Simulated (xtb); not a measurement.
xtb input:

```bash
xtb mol.xyz --gfn 2 --sp --chrg 0 --uhf 1
```
mol.xyz:
```
13

C      1.50492706    -0.60466710    -0.07475432
C      1.44770015     0.91750541     0.24036628
C     -0.06470589     0.62140119     0.42475711
C      0.12960980    -0.71401574     0.12316742
C     -1.31589384    -0.96191009    -0.30454618
C     -1.48805331     0.61285143    -0.15318532
H      2.28835060    -1.23843322    -0.46748317
H      1.68142096     1.54341397    -0.62461506
H      1.99299505     1.29271556     1.10854041
H     -1.45236276    -1.34466810    -1.31581685
H     -1.91659155    -1.55342644     0.38585634
H     -1.58364837     1.11280011    -1.12019523
H     -2.29166764     0.96060734     0.49888356
```

Q: Which total energy does the run end on?

A: -16.21595 Eh (GFN2-xTB).
